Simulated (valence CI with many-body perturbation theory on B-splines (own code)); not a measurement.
## Forbidden lines of Mc65+

Level of theory: relativistic CI+MBPT: four valence electrons over a frozen Dirac-Fock core [Kr] 4d10, radial functions for each j: 7 s, 7 p, 7 d, 7 f, 4 g, 2 h, with the one-electron correlation potential Σ1, the two-electron term Σ2, the three-electron term Σ3, Breit, model QED; selected CI, second order for the rest, scaled by the run's own slope (own B-spline code, finite nucleus).

The last digits are not significant, and no measured levels were compared; by estimate large intervals hold to a few tenths of a per cent, small ones and those within an open d or f shell to about a per cent. The list stops below the first excitations out of the core. The start configuration was taken from a lighter ion of the sequence.

Lines 51 to 100 of 120 in falling wavelength, among levels below 350.46 eV, chosen from the decays that carry over 1 % of a level's rate. Wavelengths and rates use the calculated energies. Electric multipoles are in the length gauge, E1 and E2 with the static RPA response of the core. Weak lines are less certain than strong ones. Lines between different terms over intervals too small for the method are left out, as are lines whose strength nearly cancels. Branching is blank where the lifetime is uncertain.

Levels are named by their leading jj configuration (3d3/2^4 stands for four electrons in 3d with j = 3/2), which in mixed levels can hold well under half, so a name can repeat and another be missing. Letters in brackets count levels of one name in rising energy.

```tsv
λ vac (Å)	Upper	Lower	Type	A (s⁻¹)	Branch %
265.8	(4f5/2^2 4f7/2^2) J=7 [a]	(4f5/2^3 4f7/2) J=6 [a]	M1	9.00e+05	59.7
265.2	(4f5/2^2 4f7/2^2) J=4 [b]	(4f5/2^3 4f7/2) J=5 [b]	M1	8.76e+04	6.1
263.8	(4f5/2^2 4f7/2^2) J=8 [a]	(4f5/2^3 4f7/2) J=8	M1	9.36e+05	68.0
263.8	(4f5/2^3 4f7/2) J=2 [a]	(4f5/2^4) J=2	M1	7.03e+05	100.0
261.3	(4f5/2^2 4f7/2^2) J=8 [a]	(4f5/2^3 4f7/2) J=7	M1	4.41e+05	32.0
259.9	(4f5/2^2 4f7/2^2) J=2 [a]	(4f5/2^3 4f7/2) J=3 [b]	M1	4.99e+05	22.0
259.8	(4f5/2^2 4f7/2^2) J=1 [a]	(4f5/2^3 4f7/2) J=2 [b]	M1	7.48e+05	49.8
258.2	(4f5/2^2 4f7/2^2) J=2 [b]	(4f5/2^3 4f7/2) J=2 [b]	M1	1.17e+06	61.5
258.1	(4f5/2^2 4f7/2^2) J=6 [b]	(4f5/2^3 4f7/2) J=5 [b]	M1	3.44e+05	40.5
257.8	(4f5/2^2 4f7/2^2) J=4 [a]	(4f5/2^3 4f7/2) J=3 [a]	M1	6.27e+05	22.9
257.6	(4f5/2^3 4f7/2) J=3 [b]	(4f5/2^4) J=2	M1	1.55e+06	96.0
256.8	(4f5/2^2 4f7/2^2) J=3 [a]	(4f5/2^3 4f7/2) J=3 [b]	M1	9.74e+04	4.6
256.4	(4f5/2^2 4f7/2^2) J=5 [b]	(4f5/2^3 4f7/2) J=5 [b]	M1	5.93e+05	58.6
256.1	(4f5/2^2 4f7/2^2) J=4 [c]	(4f5/2^3 4f7/2) J=5 [b]	M1	5.02e+04	2.4
251.6	(4f5/2^2 4f7/2^2) J=5 [a]	(4f5/2^3 4f7/2) J=6 [a]	M1	7.39e+04	3.5
250.9	(4f5/2^2 4f7/2^2) J=3 [a]	(4f5/2^3 4f7/2) J=2 [a]	M1	1.21e+06	57.0
250.9	(4f5/2^2 4f7/2^2) J=2 [a]	(4f5/2^3 4f7/2) J=3 [a]	M1	4.08e+05	18.0
250.1	(4f5/2^2 4f7/2^2) J=6 [a]	(4f5/2^3 4f7/2) J=5 [a]	M1	2.59e+06	91.1
248.9	(4f5/2^3 4f7/2) J=4 [a]	(4f5/2^4) J=4	M1	1.22e+06	100.0
247.9	(4f5/2^2 4f7/2^2) J=3 [a]	(4f5/2^3 4f7/2) J=3 [a]	M1	6.07e+05	28.6
247.2	(4f5/2^2 4f7/2^2) J=2 [b]	(4f5/2^3 4f7/2) J=3 [b]	M1	1.72e+05	9.0
246.7	(4f5/2^3 4f7/2) J=2 [b]	(4f5/2^4) J=2	M1	2.45e+05	99.8
241.8	(4f5/2^2 4f7/2^2) J=2 [b]	(4f5/2^3 4f7/2) J=2 [a]	M1	5.51e+05	29.0
241.7	(4f5/2^2 4f7/2^2) J=2 [c]	(4f5/2^3 4f7/2) J=2 [b]	M1	1.39e+05	6.9
241.1	(4f5/2^2 4f7/2^2) J=2 [a]	(4f5/2^3 4f7/2) J=1 [a]	M1	1.32e+06	58.6
240.1	(4f5/2^2 4f7/2^2) J=4 [b]	(4f5/2^3 4f7/2) J=3 [b]	M1	7.20e+05	50.1
240.0	(4f5/2^2 4f7/2^2) J=9	(4f5/2^3 4f7/2) J=8	M1	9.50e+05	100.0
237.1	(4f5/2^2 4f7/2^2) J=4 [a]	(4f5/2^3 4f7/2) J=4 [a]	M1	1.63e+06	59.3
237.1	(4f5/2^2 4f7/2^2) J=5 [a]	(4f5/2^3 4f7/2) J=4 [a]	M1	1.33e+06	62.3
236.6	(4f5/2^2 4f7/2^2) J=3 [b]	(4f5/2^3 4f7/2) J=2 [b]	M1	2.24e+05	22.6
235.5	(4f5/2^2 4f7/2^2) J=8 [b]	(4f5/2^3 4f7/2) J=8	M1	8.14e+03	1.8
234.6	(4f5/2^3 4f7/2) J=6 [a]	(4f5/2^4) J=4	E2	1.05e+02	3.6
233.4	(4f5/2^2 4f7/2^2) J=8 [b]	(4f5/2^3 4f7/2) J=7	M1	4.41e+05	97.8
232.6	(4f5/2^2 4f7/2^2) J=4 [c]	(4f5/2^3 4f7/2) J=3 [b]	M1	1.50e+06	72.1
232.4	(4f5/2^2 4f7/2^2) J=4 [b]	(4f5/2^3 4f7/2) J=3 [a]	M1	2.85e+05	19.9
232.0	(4f5/2^2 4f7/2^2) J=2 [c]	(4f5/2^3 4f7/2) J=3 [b]	M1	3.78e+05	18.8
231.4	(4f5/2^2 4f7/2^2) J=1 [a]	(4f5/2^3 4f7/2) J=1 [a]	M1	7.48e+05	49.8
229.5	(4f5/2^3 4f7/2) J=3 [a]	(4f5/2^4) J=4	M1	4.65e+05	93.7
228.7	(4f5/2^2 4f7/2^2) J=3 [a]	(4f5/2^3 4f7/2) J=4 [a]	M1	9.03e+04	4.3
227.3	(4f5/2^2 4f7/2^2) J=3 [b]	(4f5/2^3 4f7/2) J=3 [b]	M1	1.77e+05	17.8
227.2	(4f5/2^2 4f7/2^2) J=2 [c]	(4f5/2^3 4f7/2) J=2 [a]	M1	6.00e+05	29.9
225.3	(4f5/2^2 4f7/2^2) J=4 [c]	(4f5/2^3 4f7/2) J=3 [a]	M1	1.81e+05	8.7
224.8	(4f5/2^2 4f7/2^2) J=6 [b]	(4f5/2^3 4f7/2) J=7	M1	3.48e+04	4.1
224.8	(4f5/2^2 4f7/2^2) J=2 [c]	(4f5/2^3 4f7/2) J=3 [a]	M1	6.28e+05	31.3
222.7	(4f5/2^2 4f7/2^2) J=3 [b]	(4f5/2^3 4f7/2) J=2 [a]	M1	2.13e+05	21.4
222.4	(4f5/2^3 4f7/2) J=3 [b]	(4f5/2^4) J=4	M1	6.41e+04	4.0
222.1	(4f5/2^2 4f7/2^2) J=6 [b]	(4f5/2^3 4f7/2) J=6 [a]	M1	4.15e+05	48.9
220.9	(4f5/2^2 4f7/2^2) J=5 [b]	(4f5/2^3 4f7/2) J=6 [a]	M1	3.42e+05	33.8
220.4	(4f5/2^2 4f7/2^2) J=7 [b]	(4f5/2^3 4f7/2) J=8	M1	2.81e+05	
220.4	(4f5/2^2 4f7/2^2) J=3 [b]	(4f5/2^3 4f7/2) J=3 [a]	M1	6.47e+04	6.5
```

Run time: the calculation behind this needed 86 s of wall time on one thread of Intel Xeon at 2.3 GHz. The host was shared, so the time is rough.
